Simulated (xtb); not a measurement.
F$_{4}$Ti, triplet, at a GFN2-xTB geometry (such geometries of metal compounds can be far from the true shape) (the triplet is an excited state: TiF$_{4}$ is d$^{0}$, with a closed-shell singlet ground state).

Input for xtb:
```
$ xtb mol.xyz --gfn 0 --chrg 0 --uhf 2 --json

# file mol.xyz
5

Ti    -0.00000000    -0.00000000    -0.00000000
F      1.25633748     0.24806843    -1.23212847
F      1.13924286    -0.58019840     1.23432488
F     -1.27182203    -0.37572621    -1.18294586
F     -1.12375831     0.70785618     1.18074945
```

Q: Give the partial charges in atom order at the level GFN0-xTB (xtb 6.7.1).

A: Ti1 1.27, F2 -0.32, F3 -0.32, F4 -0.32, F5 -0.32 (GFN0-xTB takes these from a charge-equilibration model that sees only the geometry and total charge, so they don't show the effect of the triplet excitation)

Q: What is the computed total energy (GFN0-xTB)?

A: -17.3441 Eh
